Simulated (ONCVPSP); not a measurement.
# Pseudopotentials across the periodic table

Generated with ld1.x 7.5 (TM, RRKJ, ultrasoft, PAW), atompaw 4.2 or ONCVPSP 4.0.1. The cutoff is in Ry: for ld1.x and atompaw files where the sum of valence levels is converged to 10 mRy in a Bessel basis, for ONCV files where the hardest occupied wave has 1 mHa per electron of residual kinetic energy. The error is the largest all-electron minus pseudo excitation energy over each file’s own test configurations (ionisations up to +4, promotions, holes and added fractions of an electron), all of which were solved. The labels leave out finer settings (local radius, basis sizes, second energies), which also bear on the numbers. Spin-polarised tests are not counted. The rows are a selection from randomly drawn settings: files with unsolved tests, undetermined cutoffs or missed reference levels are left out.

A true bound ghost makes a file unfit for plane-wave use even where its test errors are small: the radial tests pick states by their node count and pass the ghost by.

```csv
element,potential,cutoff (Ry),largest error (meV),bound ghosts
Mn,"ONCV, PBE, fully relativistic, rc 1.35/1.75/0.95 (spd), local smoothed, core correction yes, reference 3s2 3p6 3d5 4s1.5 4p0.5, qcut 8.8/10.3/11.6, projectors 2/2/2",406,+32,none
Ni,"ONCV, PBE, scalar-relativistic, rc 0.70/0.70/1.50 (spd), local smoothed, core correction yes, reference 3s2 3p6 3d8, qcut 12/13.9/11, projectors 2/2/3",165,-165,none
Cu,"ONCV, PW91, scalar-relativistic, rc 0.90/1.10/0.90 (spd), local d, core correction yes, reference 3s2 3p6 3d8, qcut 15.1/15.8/19.9, projectors 2/2/0",269,+13,s
Te,"ONCV, PBEsol, scalar-relativistic, rc 1.85/1.65/1.30/1.45 (spdf), local d, core correction yes, reference 4d10 5s2 5p3.5, qcut 3/5/14.1/7.8, projectors 2/2/0/1",106,-408,"s, p"
Sm,"ONCV, PBE, non-relativistic, rc 2.35/1.90/2.25/2.15 (spdf), local smoothed, core correction no, reference 5s2 5p6 5d1 6s2, qcut 6.5/4.1/4.9/5, projectors 2/2/2/2",110,-12,f
Dy,"ONCV, LDA (Perdew-Zunger), scalar-relativistic, rc 2.25/1.70/1.70 (spd), local d, core correction yes, reference 5s2 5p6 5d1.5 6s1.5, qcut 6.3/4/5.6, projectors 2/2/0",30,-574,none
Ir,"ONCV, PBE, fully relativistic, rc 1.40/1.80/2.15 (spd), local smoothed, core correction no, reference 5s2 5p6 5d7 6s2, qcut 6.9/8.2/8.3, projectors 2/1/2",48,+6.3,none
Bi,"ONCV, PW91, scalar-relativistic, rc 1.80/1.80/1.25 (spd), local d, core correction yes, reference 5p6 5d10 6s1 6p4, qcut 3.2/8.2/8.8, projectors 2/3/0",52,-32,s
Pu,"ONCV, PBEsol, scalar-relativistic, rc 2.55/1.80/3.10/1.85 (spdf), local smoothed, core correction no, reference 5f5.5 6s2 6p6 6d0.5 7s2, qcut 4.9/5.1/3.1/8.3, projectors 2/3/2/3",59,+20,none
```

Question: Fill in the row for Si: ONCV, PBEsol, scalar-relativistic, rc 1.70/1.75 (sp), local s, core correction yes, reference 3s2, qcut 3.2/5.1, projectors 0/2.

Answer: cutoff 54 Ry, largest error +37 meV, bound ghosts: none.

Cost: 10 timed runs behind this needed 2.4 to 8.7 s of wall time each (median 4.3 s), on one thread (processor not recorded).
